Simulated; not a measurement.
Species: Th24+. Configuration: [Kr] 4d10 4f14 5s2 5p4 (the NIST ground configuration).

Method: scalar-relativistic Kohn-Sham, BLYP, spin-polarised, spherical densities, finite nucleus; open shells are filled with parallel spins first (spin-orbit coupling, left out, can overturn this in heavy ions); Fermi nuclear charge, rms radius 5.7848 fm; computed with a radial shooting solver on a logarithmic mesh with Libxc functionals.

Energy parts (Ry):
total: -52419.4420
kinetic: 61103.4774
electron-nucleus: -129308.5957
Hartree: 16650.0801
exchange-correlation: -864.4038

Orbitals (lengths in bohr, moments of r in powers of bohr):
orbital  occ.  eigenvalue (Ry)       <r^4>      <r>      <r^2>  <1/r>
1s up       1        -8122.883   2.202e-07  0.01410  0.0002786  117.9
1s down     1        -8122.839   2.202e-07  0.01410  0.0002786  117.9
2s up       1        -1541.885  0.00003044  0.05922   0.004172  27.79
2s down     1        -1541.862  0.00003044  0.05922   0.004172  27.79
2p up       3        -1298.462  0.00002710  0.05485   0.003687  23.49
2p down     3        -1298.427  0.00002710  0.05485   0.003687  23.49
3s up       1        -418.0505    0.001073   0.1526    0.02668  10.27
3s down     1        -418.0228    0.001073   0.1526    0.02668  10.27
3p up       3        -350.0065    0.001258   0.1563    0.02836  9.056
3p down     3        -349.9756    0.001257   0.1563    0.02836  9.056
3d up       5        -288.8852   0.0009664   0.1420    0.02355  8.426
3d down     5        -288.8550   0.0009663   0.1420    0.02355  8.426
4s up       1        -135.7765     0.02158   0.3303     0.1230  4.494
4s down     1        -135.7260     0.02156   0.3302     0.1229  4.494
4p up       3        -113.3719     0.02932   0.3539     0.1421  3.984
4p down     3        -113.3179     0.02925   0.3538     0.1420  3.985
4d up       5        -90.13100     0.03621   0.3662     0.1540  3.611
4d down     5        -90.06929     0.03603   0.3659     0.1537  3.613
4f up       7        -65.29814     0.03975   0.3605     0.1513  3.285
4f down     7        -65.23019     0.03936   0.3599     0.1508  3.288
5s up       1        -59.05254      0.3112   0.6556     0.4783  2.147
5s down     1        -58.75122      0.3103   0.6548     0.4772  2.152
5p up       3        -51.31549      0.4401   0.7132     0.5674  1.926
5p down     1        -50.99295      0.4408   0.7130     0.5674  1.928
5d up       0        -42.65829      0.6415   0.7781     0.6795  1.723
5d down     0        -42.34017      0.6469   0.7791     0.6816  1.721
6s up       0        -33.39932       2.593    1.123      1.401  1.243
6s down     0        -33.25828       2.634    1.129      1.413  1.235

The highest occupied level is 5p down at -693.79 eV. The density falls to 0.001 e/bohr^3 at r = 1.57 bohr. Spin moment in Bohr magnetons: 2. For comparison, the ionisation energy in NIST's Atomic Spectra Database is 720 eV (theoretical). In exact Kohn-Sham theory the highest level is minus the ionisation energy, but local and semilocal functionals leave it too shallow, through self-interaction and a potential that decays too fast; potentials with the right tail come closer. The electron density at the nucleus is 5.731e+06 e/bohr^3 (large components only). The spin density at the nucleus is -45.32 e/bohr^3 (1s -18.15, 2s 5.54, 3s 7.03, 4s 2.75, 5s -42.48).

The run behind this took 0.28 s on one thread (processor not recorded).
